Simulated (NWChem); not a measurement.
System: C$_{2}$H$_{5}$FOSi; SMILES F[C@@H]1CO[SiH2]1

The following NWChem deck was run.

```
start job
memory heap 200 mb stack 900 mb global 1100 mb
geometry units angstroms noautosym nocenter noautoz
  F      0.331214     1.903820     0.305186
  C      0.016724     0.819058    -0.475583
  C     -1.287300     0.110716    -0.052013
  O     -0.828147    -1.211321     0.263780
  Si     0.804773    -0.858292    -0.011575
  H      0.025812     1.131273    -1.532780
  H     -2.054730     0.068035    -0.843771
  H     -1.717218     0.613478     0.832114
  H      1.668174    -0.868531     1.203474
  H      1.425027    -1.693984    -1.080639
end
basis spherical
  * library def2-svp
end
dft
  xc pbe0
  iterations 150
end
cosmo
  do_cosmo_smd true
  solvent toluene
end
task dft energy
```

Structure relaxed at the PBE0/def2-SVP level. Solvent: toluene.

Level: PBE0/def2-SVP with SMD (1 M gas to 1 M solution), gas-phase geometry. Reactions with the solvent are ignored.

**Question.** Give the results of this calculation. (PBE0/def2-SVP, SMD on the gas-phase geometry.) Quantities: solvation free energy (kcal/mol); cavity-dispersion-structure term (kcal/mol); dipole in solution (D).

**Answer.** 
| Item | Result |
|---|---|
| solvation free energy (kcal/mol) | -2.9 |
| cavity-dispersion-structure term (kcal/mol) | -0.8 |
| dipole in solution (D) | 1.50 |
